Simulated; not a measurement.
C₂₅H₈N₁₆OOs⁺, that is OsCO tetrapyrazinoporphyrazine with one electron fewer. The state is a doublet with charge 1. Geometry r2SCAN-D4/def2-SVP, that of the neutral singlet; atoms count from 1.

Cartesian coordinates in Å:
```
C 1.396 2.370 -5.855
C 0.011 2.198 -6.084
N -0.826 1.708 -5.166
C -0.234 1.407 -4.012
C 1.151 1.580 -3.783
N 1.989 2.059 -4.700
C 1.419 1.146 -2.412
N 2.605 1.144 -1.835
C 2.872 0.721 -0.614
N 1.980 0.227 0.320
C 2.633 -0.139 1.482
N 2.103 -0.664 2.570
C 0.831 -0.970 2.741
N -0.209 -0.780 1.850
C -1.400 -1.248 2.372
N -2.586 -1.248 1.795
C -2.854 -0.822 0.575
N -1.973 -0.264 -0.333
C -2.614 0.039 -1.520
N -2.083 0.561 -2.609
C -0.812 0.868 -2.781
N 0.215 0.744 -1.864
C -4.019 -0.336 -1.365
N -5.027 -0.227 -2.229
C -6.193 -0.661 -1.747
C -6.342 -1.196 -0.446
N -5.329 -1.314 0.415
C -4.168 -0.871 -0.064
C -1.116 -1.766 3.710
N -1.942 -2.306 4.604
C -1.339 -2.662 5.741
C 0.045 -2.490 5.969
N 0.873 -1.956 5.069
C 0.269 -1.594 3.939
C 4.053 0.154 1.295
N 5.072 -0.017 2.135
C 6.246 0.375 1.636
C 6.395 0.910 0.336
N 5.374 1.072 -0.508
C 4.201 0.688 -0.006
H 2.033 2.778 -6.649
H -0.419 2.471 -7.055
H -7.064 -0.590 -2.409
H -7.328 -1.536 -0.108
H -1.969 -3.108 6.521
H 0.482 -2.803 6.925
H 7.125 0.267 2.284
H 7.387 1.214 -0.018
Os -0.030 0.160 0.062
C -0.341 1.819 0.706
O -0.541 2.886 1.120
```

In the def2 sets Os takes a core potential; there is no spin–orbit coupling. Single mean-field runs in def2-SVP are fitted with def2-universal-jkfit.

Q: Estimate the Mulliken populations of the heavy atoms from the PBE0/def2-SVP orbitals of the program.

A: 
| atom | charge (e) | spin (α − β) | d electrons |
| --- | --- | --- | --- |
| C1 | 0.06 | 0.01 | – |
| C2 | 0.06 | 0.01 | – |
| N3 | -0.07 | 0.02 | – |
| C4 | -0.02 | -0.01 | – |
| C5 | -0.02 | -0.01 | – |
| N6 | -0.07 | 0.02 | – |
| C7 | 0.24 | 0.20 | – |
| N8 | -0.04 | -0.09 | – |
| C9 | 0.24 | 0.20 | – |
| N10 | -0.48 | -0.08 | – |
| C11 | 0.24 | 0.20 | – |
| N12 | -0.04 | -0.09 | – |
| C13 | 0.24 | 0.20 | – |
| N14 | -0.48 | -0.08 | – |
| C15 | 0.24 | 0.20 | – |
| N16 | -0.04 | -0.09 | – |
| C17 | 0.24 | 0.20 | – |
| N18 | -0.48 | -0.08 | – |
| C19 | 0.24 | 0.20 | – |
| N20 | -0.04 | -0.09 | – |
| C21 | 0.24 | 0.20 | – |
| N22 | -0.48 | -0.08 | – |
| C23 | -0.02 | -0.01 | – |
| N24 | -0.07 | 0.02 | – |
| C25 | 0.06 | 0.01 | – |
| C26 | 0.06 | 0.01 | – |
| N27 | -0.07 | 0.02 | – |
| C28 | -0.02 | -0.01 | – |
| C29 | -0.02 | -0.01 | – |
| N30 | -0.07 | 0.02 | – |
| C31 | 0.06 | 0.01 | – |
| C32 | 0.06 | 0.01 | – |
| N33 | -0.07 | 0.02 | – |
| C34 | -0.02 | -0.01 | – |
| C35 | -0.02 | -0.01 | – |
| N36 | -0.07 | 0.02 | – |
| C37 | 0.06 | 0.01 | – |
| C38 | 0.06 | 0.01 | – |
| N39 | -0.07 | 0.02 | – |
| C40 | -0.02 | -0.01 | – |
| Os49 | 0.66 | -0.06 | 6.55 |
| C50 | 0.18 | 0.00 | – |
| O51 | -0.09 | -0.01 | – |
Mulliken values depend strongly on the basis.

Q: Where does the spin sit?

A: Summed by element: C 1.59, N -0.51, H 0.00, Os -0.06, O -0.01, of 1 unpaired in all. Largest on single atoms: C13 0.20, C11 0.20, C9 0.20.

Q: And the Mayer bond orders between heavy atoms (over 0.3, the first 40 of 54)?

A: N10–Os49 0.58 (2.03 Å); N14–Os49 0.58 (2.03 Å); N18–Os49 0.58 (2.03 Å); N22–Os49 0.58 (2.03 Å); Os49–C50 1.42 (1.81 Å); C1–C2 1.32 (1.41 Å); C1–N6 1.50 (1.34 Å); C2–N3 1.50 (1.33 Å); N3–C4 1.56 (1.33 Å); C4–C5 1.32 (1.41 Å); C4–C21 1.00 (1.46 Å); C5–N6 1.56 (1.33 Å); C5–C7 1.00 (1.46 Å); C7–N8 1.57 (1.32 Å); C7–N22 1.16 (1.38 Å); N8–C9 1.57 (1.32 Å); C9–N10 1.16 (1.38 Å); C9–C40 1.00 (1.46 Å); N10–C11 1.16 (1.38 Å); C11–N12 1.57 (1.32 Å); C11–C35 1.00 (1.46 Å); N12–C13 1.57 (1.32 Å); C13–N14 1.16 (1.38 Å); C13–C34 1.00 (1.46 Å); N14–C15 1.16 (1.38 Å); C15–N16 1.57 (1.32 Å); C15–C29 1.00 (1.46 Å); N16–C17 1.57 (1.32 Å); C17–N18 1.16 (1.38 Å); C17–C28 1.00 (1.46 Å); N18–C19 1.16 (1.38 Å); C19–N20 1.57 (1.32 Å); C19–C23 1.00 (1.46 Å); N20–C21 1.57 (1.32 Å); C21–N22 1.16 (1.38 Å); C23–N24 1.56 (1.33 Å); C23–C28 1.32 (1.41 Å); N24–C25 1.50 (1.33 Å); C25–C26 1.32 (1.41 Å); C26–N27 1.50 (1.34 Å).
